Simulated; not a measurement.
The numbers below are computed, except where a source is named.
Ba XXI, configuration [Kr].

Code: a radial shooting solver on a logarithmic mesh with Libxc functionals. Model: scalar-relativistic Kohn-Sham, r2SCAN, spin-polarised, spherical densities, finite nucleus; meta-GGA in the generalised Kohn-Sham scheme; Fermi nuclear charge, rms radius 4.8378 fm.

Energy parts (eV):
| part | energy |
|---|---|
| total | -216929.69 |
| kinetic | 229272.43 |
| electron-nucleus | -505269.51 |
| Hartree | 63933.31 |
| exchange-correlation | -4865.91 |

Orbitals (lengths in bohr, moments of r in powers of bohr; r(max) is where P^2 peaks):
orbital  occ.  eigenvalue (eV)   r(max)  <1/r>      <r>
1s          2        -37865.16  0.01643  60.69  0.02558
2s          2        -6459.987  0.09280  13.99   0.1096
2p          6        -5847.101  0.07462  13.28  0.09611
3s          2        -1774.149   0.2648  5.101   0.2892
3p          6        -1576.106   0.2589  4.838   0.2868
3d         10        -1291.983   0.2135  4.588   0.2627
4s          2        -708.2580   0.5996  2.272   0.6245
4p          6        -637.9116   0.6181  2.147   0.6454

The highest occupied level is 4p at -637.91 eV. For comparison, the ionisation energy in NIST's Atomic Spectra Database is 646 eV (theoretical). In exact Kohn-Sham theory the highest level is minus the ionisation energy, but local and semilocal functionals leave it too shallow, through self-interaction and a potential that decays too fast; potentials with the right tail come closer. The electron density at the nucleus is 3.344e+05 e/bohr^3 (large components only).

Run time: the calculation behind this took 0.2 s (wall time) on one thread (processor not recorded).
